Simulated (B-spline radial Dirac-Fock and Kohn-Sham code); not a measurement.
Internal conversion coefficients of Bk at 365 keV

Z = 97 (berkelium), transition energy 365 keV. Calculated with a radial atomic solver, using a Dirac-Hartree-Slater potential of the neutral atom with a Latter tail (no hole, which puts coefficients of high multipoles low close above an edge), finite nucleus with surface currents. Subshells that would emit electrons below 1 keV are left out.

```
subshell  electron energy (keV)        E2        E3      E5        M3     M5
       K                 233.44    0.0585     0.148   0.816      3.60   14.2
      L1                 339.74    0.0140    0.0742    1.44      1.44   14.3
      L2                 340.63    0.0371     0.340    9.32     0.342   5.19
      L3                 345.56    0.0110    0.0710    1.59     0.440   19.3
      M1                 358.45   0.00363    0.0214   0.475     0.394   4.47
      M2                 358.86    0.0102    0.0970    2.89     0.100   1.65
      M3                 360.02   0.00322    0.0212   0.496     0.138   6.70
      M4                 360.65  5.01e-05  0.000473   0.169   0.00274  0.217
      M5                 360.87  2.13e-05  0.000395  0.0615  0.000573  0.255
   total                            0.144     0.826    18.8      6.71   71.5
```

Question: For a pure E2 transition, what fraction of decays emits a photon?

Answer: 1/(1 + α) = 0.874 with the total α = 0.144; the total includes the outer subshells that are not listed.
